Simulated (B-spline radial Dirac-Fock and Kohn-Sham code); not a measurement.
# Successive ionisation energies of dubnium: Dirac-Fock against NIST

Model: ΔSCF Dirac-Fock with Breit, self-energy and vacuum polarisation, finite nucleus, configuration average. Program: an atomic code on a B-spline grid. Each value is the difference of the configuration-average energies of two neighbouring ions in their tabulated ground configurations. Electron correlation is not included. NIST's values refer to the lowest levels; many for high charge states are themselves semi-empirical or theoretical. Where a p, d or f shell is open in either ion the computed value averages over both j values and all terms, while the table refers to the lowest levels; that difference holds spin-orbit splitting (largest in heavy or highly charged ions), term energies where several electrons share open shells, and correlation, and it can reach 10 % or more.

| ion | configuration | computed (eV) | NIST (eV) | kind | NIST − computed (eV) |
| --- | --- | --- | --- | --- | --- |
| Db⁷⁶⁺ | [Ar] 3d10 4s1 | 6758.6 | 6760 ± 110 | theoretical | +1.36 |
| Db⁷⁷⁺ | [Ar] 3d10 | 10562.4 | 10420 ± 120 | theoretical | -142.41 |
| Db⁷⁸⁺ | [Ar] 3d9 | 10767.3 | 10610 ± 120 | theoretical | -157.31 |
| Db⁷⁹⁺ | [Ar] 3d8 | 10973.8 | 10820 ± 140 | theoretical | -153.85 |
| Db⁸⁰⁺ | [Ar] 3d7 | 11182.0 | 11040 ± 150 | theoretical | -142.02 |
| Db⁸¹⁺ | [Ar] 3d6 | 11391.8 | 11240 ± 160 | theoretical | -151.84 |
| Db⁸²⁺ | [Ar] 3d5 | 11603.3 | 11440 ± 170 | theoretical | -163.29 |
| Db⁸³⁺ | [Ar] 3d4 | 11816.4 | 12040 ± 190 | theoretical | +223.62 |
| Db⁸⁴⁺ | [Ar] 3d3 | 12031.1 | 12250 ± 200 | theoretical | +218.88 |
| Db⁸⁵⁺ | [Ar] 3d2 | 12247.5 | 12480 ± 220 | theoretical | +232.51 |
| Db⁸⁶⁺ | [Ar] 3d1 | 12465.5 | 12700 ± 240 | theoretical | +234.50 |
| Db⁸⁷⁺ | [Ne] 3s2 3p6 | 13986.7 | 13300 ± 250 | theoretical | -686.75 |
| Db⁸⁸⁺ | [Ne] 3s2 3p5 | 14185.9 | 13500 ± 300 | theoretical | -685.92 |
| Db⁸⁹⁺ | [Ne] 3s2 3p4 | 14386.2 | 13700 ± 300 | theoretical | -686.21 |
| Db⁹⁰⁺ | [Ne] 3s2 3p3 | 14587.6 | 13900 ± 300 | theoretical | -687.60 |

**Question.** Where in this range is the largest relative jump, and why?

**Answer.** From Db⁷⁶⁺ (6758.6 eV) to Db⁷⁷⁺ (10562.4 eV), a factor of 1.56. The configuration goes from [Ar] 3d10 4s1 to [Ar] 3d10, so the next electron comes out of a deeper subshell.
